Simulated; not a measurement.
Reactions of C$_{2}$H$_{6}$BFO (`CB(F)CO`).

Isolated molecules relaxed with PBE0-D4/def2-TZVP; ΔE leaves out vibrations. CBS: MP2 limit from def2 TZ/QZ plus the TZ coupled-cluster correction, frozen cores. This one scheme is used for every species. Double bonds are as drawn, so ΔE can hold a change between cis and trans. Triplets are unrestricted, without spin–orbit coupling. For Br, Ga, Ge outer-core shells are correlated without core-valence functions, which leaves a few kJ/mol of doubt a bond. Scalar relativity is left out up to krypton. Each species was taken in one conformer, which may not be the lowest. Close contacts that the SMILES don't draw, and that count in the energies: O···Ga 2.33 Å in `C[B]([GaH2])CO`.

| reaction | MP2/CBS(def2) (kcal/mol) | HF/CBS(def2) (kcal/mol) | CCSD(T)/CBS(def2) (kcal/mol) |
| --- | --- | --- | --- |
| `CB(F)CO` + `C/[C]([GeH3])=C\F` → `C[B](F)[GeH3]` + `C/C(=C/F)CO` | 7.5 | 7.6 | 6.4 |
| `CB(F)CO` + ethanol → `CCOB(C)F` + CH₃OH | -36.9 | -38.7 | -36.5 |
| `CB(F)CO` + silanol → `OCB(F)O[SiH3]` + CH₄ | -36.3 | -38.6 | -36.2 |
| `CB(F)CO` + H₂ → `CBCO` + H–F | 30.1 | 30.7 | 29.9 |
| `CB(F)CO` + H₂ → `CB(C)F` + H₂O | -32.8 | -32.6 | -31.9 |
| `CB(F)CO` + `[GaH3]` → `C[B]([GaH2])CO` + H–F | 31.0 | 44.4 | 31.5 |
| `CB(F)CO` + HBr → `OCB(F)Br` + CH₄ | -21.5 | -17.7 | -19.9 |
| `CB(F)CO` + `FC1=CCCC1` → `CBCO` + `FC1=CCCC1F` | 54.8 | 53.3 | 53.1 |
| `CB(F)CO` → `[CH2]` (triplet) + `CB(O)F` | 56.3 | 19.8 | 54.8 |
| `CB(F)CO` + `C#C[Si](C)(F)F` → `C#CB(C)F` + `C[Si](F)(F)CO` | 1.0 | 2.1 | 0.9 |

Largest T1 diagnostic: 0.013, for `C#CB(C)F`.

Wall-clock times of runs on species here (2 to 14 atoms): PBE0-D4/def2-TZVP relaxation (26 runs), 0.15 s to 3.3 min each on 2 to 4 threads, plus one NVIDIA H100 GPU for 2 of the runs; PBE0-D4/def2-TZVP vibrational analysis (21 runs), 0.15 s to 5.1 min each on 2 to 4 threads, plus one NVIDIA H100 GPU for one of the runs. They ran on various AMD EPYC and Arm Neoverse processors (where recorded). Some hosts and some GPUs were shared, so the times are rough. The program was a development build.
